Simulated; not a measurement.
Species: H₃Al, SMILES `[AlH3]` (charge 0, multiplicity 1).

Give a relaxed geometry from PBE0-D3(BJ)/def2-TZVP.

The end point of this relaxation is trigonal planar (outside a Z-matrix the atoms follow the SMILES, hydrogens last).
Z-matrix (Å, degrees):
```
Al
H 1 1.5858
H 1 1.5858 2 120.00
H 1 1.5858 2 120.00 3 -179.99
```
